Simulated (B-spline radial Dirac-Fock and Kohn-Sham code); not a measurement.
**Photoelectron lines of Bh³⁺ at 4000 eV**

System: bohrium as Bh³⁺, [Rn] 5f14 6d4 (predicted ground configuration).

Calculated with a radial atomic solver, using independent-particle photoionisation in a Dirac-Hartree-Slater potential with a Latter tail, all multipoles, thresholds from Dirac-Fock ΔSCF. The asymmetry parameter β is from the dipole term alone. Kinetic energies are from the vacuum level. Open shells are spread statistically over j, without multiplet splitting.

| subshell | electrons | binding (eV) | kinetic (eV) | σ (kb) | β |
| --- | --- | --- | --- | --- | --- |
| 4s | 2 | 2574.3 | 1425.7 | 7.85 | 1.13 |
| 4p1/2 | 2 | 2344.3 | 1655.7 | 7.82 | 1.20 |
| 4p3/2 | 4 | 1782.3 | 2217.7 | 33.7 | 1.22 |
| 4d3/2 | 4 | 1426.6 | 2573.4 | 43.9 | 1.09 |
| 4d5/2 | 6 | 1331.4 | 2668.6 | 61.3 | 1.32 |
| 4f5/2 | 6 | 862.4 | 3137.6 | 38.5 | 1.09 |
| 4f7/2 | 8 | 835.7 | 3164.3 | 47.2 | 1.07 |
| 5s | 2 | 668.4 | 3331.6 | 2.80 | 1.30 |
| 5p1/2 | 2 | 568.0 | 3432.0 | 2.86 | 1.55 |
| 5p3/2 | 4 | 416.2 | 3583.8 | 9.61 | 1.43 |
| 5d3/2 | 4 | 268.7 | 3731.3 | 10.1 | 1.28 |
| 5d5/2 | 6 | 246.3 | 3753.7 | 13.7 | 1.43 |
| 5f5/2 | 6 | 74.33 | 3925.7 | 5.73 | 1.14 |
| 5f7/2 | 8 | 70.33 | 3929.7 | 6.92 | 1.12 |
| 6s | 2 | 138.3 | 3861.7 | 0.668 | 1.33 |
| 6p1/2 | 2 | 103.0 | 3897.0 | 0.607 | 1.60 |
| 6p3/2 | 4 | 73.80 | 3926.2 | 1.70 | 1.46 |
| 6d3/2 | 1.6 | 36.04 | 3964.0 | 0.439 | 1.31 |
| 6d5/2 | 2.4 | 34.27 | 3965.7 | 0.576 | 1.47 |

Branching ratios of the spin-orbit partners (statistical value in brackets): 4p 4.30 (2.00), 4d 1.39 (1.50), 4f 1.23 (1.33), 5p 3.36 (2.00), 5d 1.36 (1.50), 5f 1.21 (1.33), 6p 2.80 (2.00), 6d 1.31 (1.50).
